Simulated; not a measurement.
Isolated molecules relaxed with PBE0-D4/def2-TZVP; ΔE leaves out vibrations. CCSD(T)/CBS adds triple-zeta CCSD(T) − MP2 to the extrapolated MP2 energy (def2 sets, frozen cores). This one scheme is used for every species. Functionals use def2-TZVPP. For Se outer-core shells are correlated without core-valence functions, which leaves a few kJ/mol of doubt a bond. Scalar relativity is left out up to krypton. Each species was taken in one conformer, which may not be the lowest. Close contacts that the SMILES don't draw, and that count in the energies: Se···Al 2.72 Å in `[OH][AlH][CH2][SeH]`.

Reaction (substitution at a C–Al bond): `[OH][AlH][CH2][SeH]` + `C=N` → `C=NC[SeH]` + `[OH][AlH2]`

```tsv
level	ΔE (kJ/mol)	difference from CCSD(T)/CBS
r2SCAN-D4	72.6	1.3
B97M-V	59.0	-12.3
ωB97M-V	69.9	-1.4
PBE	66.8	-4.5
revPBE	67.6	-3.7
RPA@PBE/def2-TZVPP	66.1	-5.2
HF/def2-SVP	52.4	-18.9
HF/def2-TZVPP	56.5	-14.8
SCS-MP2/def2-TZVPP	64.2	-7.1
HF/CBS(def2)	55.8	-15.5
CCSD(T)/CBS	71.3	0
```

Largest T1 diagnostic among the species: 0.012.

Leaving LDA and LC-ωPBE aside and taking each functional with its dispersion term where it has one, the values, not all of them listed here, spread over 14.0 kJ/mol, from B97M-V to r2SCAN0-D4. LDA lies −5.9 kJ/mol from PBE without D4. At CCSD(T), def2-SVP lies −14.4 kJ/mol from the extrapolated value and def2-TZVPP −2.5 kJ/mol. In def2-TZVPP, CCSD(T) changes the Hartree–Fock value by +12.3 kJ/mol (the triples alone add +1.0 kJ/mol) and MP2 changes it by +11.7 kJ/mol.

CCSD(T)/CBS has its own doubt, a few kJ/mol and more with outer-core shells, so smaller differences from it don't rank the levels.

Wall times of runs on species here (5 to 9 atoms): PBE0-D4/def2-TZVPP single point (4 runs), 0.7 to 2.5 s each; r2SCAN0-D4/def2-TZVPP single point (4 runs), 1.4 to 5 s each; wB97M-V/def2-TZVPP single point (4 runs), 2.8 to 15 s each; PBE0-D4/def2-TZVP vibrational analysis (4 runs), 11 s to 2 min each. They ran on 2 to 4 threads of Arm Neoverse V1 or Arm Neoverse V2 (where recorded). Some hosts were shared with other jobs. The program was a development build.
